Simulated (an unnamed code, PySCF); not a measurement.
H$_{3}$BS$_{2}$ (SMILES SBS), singlet, at a GFN2-xTB geometry, with bond 2-1 at 1.4 times its length. Base run: CASSCF(6,5)/def2-SVP in PySCF.

Input for PySCF:
```python
from pyscf import gto, scf, mcscf
import numpy

mol = gto.Mole()
mol.atom = '''
    B    -0.525490   -0.325784    0.295875
    H    -1.777442   -1.101948    1.000780
    S     1.141308   -0.596122    0.868540
    H     0.859654   -1.465312    1.832227
    S    -0.808981    0.802153   -1.055656
    H    -2.129700    0.677930   -1.117133
'''
mol.basis = 'def2-svp'
mol.charge = 0
mol.spin = 0
mol.verbose = 3
mol.build()

mf = scf.RHF(mol)
mf.kernel()
mc = mcscf.CASSCF(mf, 5, 6)
mc.fix_spin_(ss=0.0)
mc.kernel()
occ = numpy.linalg.eigvalsh(mc.fcisolver.make_rdm1(mc.ci, mc.ncas, mc.nelecas))[::-1]
ss = mc.fcisolver.spin_square(mc.ci, mc.ncas, mc.nelecas)[0]
print('natural occupations', occ.round(4), ' <S^2>', round(ss, 4))
```

Programs used: unnamed code, PySCF; a row that names a program was run with it.

Variants of this job, named by their change:

| change | ΔE vs base (mEh) | natural occupations | <S^2> of the state | outcome |
|---|---|---|---|---|
| base | 0.000 | 1.99 1.99 1.95 0.05 0.01 | 0.00 | converged |
| orbitals = fixed (CASCI); correction = SC-NEVPT2 | -346.3 | 2.00 2.00 1.99 0.01 0.00 | 0.00 | converged |
| start = MP2 natural orbitals | -1.200 | 2.00 1.98 1.98 0.02 0.02 | 0.00 | converged |
| orbitals = fixed (CASCI) | 25.945 | 2.00 2.00 1.99 0.01 0.00 | 0.00 | converged |
| code = unnamed; correction = SC-NEVPT2, all electrons | -345.0 | - | - | converged |
| active space = 10 electrons, 8 orbitals | ___ | ___ | 0.00 | converged |
| state_average = 2 states | ___ | - | - | converged |
| active space = 8 electrons, 9 orbitals | -42.727 | 1.99 1.97 1.97 1.95 0.05 0.02 0.02 0.01 0.01 | 0.00 | converged |
| solver = newton | 0.000 | 1.99 1.99 1.95 0.05 0.01 | 0.00 | converged |
| active space = 8 electrons, 6 orbitals | - | - | - | not converged |
| active space = 6 electrons, 8 orbitals | ___ | ___ | 0.00 | converged |

Problem. Complete the blanks.

Solution. 
- active space = 10 electrons, 8 orbitals, ΔE vs base (mEh): -27.781
- active space = 10 electrons, 8 orbitals, natural occupations: 2.00 2.00 1.98 1.97 1.95 0.05 0.02 0.02
- state_average = 2 states, ΔE vs base (mEh): 3.205
- active space = 6 electrons, 8 orbitals, ΔE vs base (mEh): -17.059
- active space = 6 electrons, 8 orbitals, natural occupations: 1.98 1.98 1.94 0.05 0.01 0.01 0.01 0.00

Active orbitals are taken around the Fermi level unless the row says otherwise; CASSCF can end in different local minima, and two programs can end on different orbitals. State-averaged rows give the lowest state.

The unnamed code warned in this series: other orbitals give a lower active-space energy.
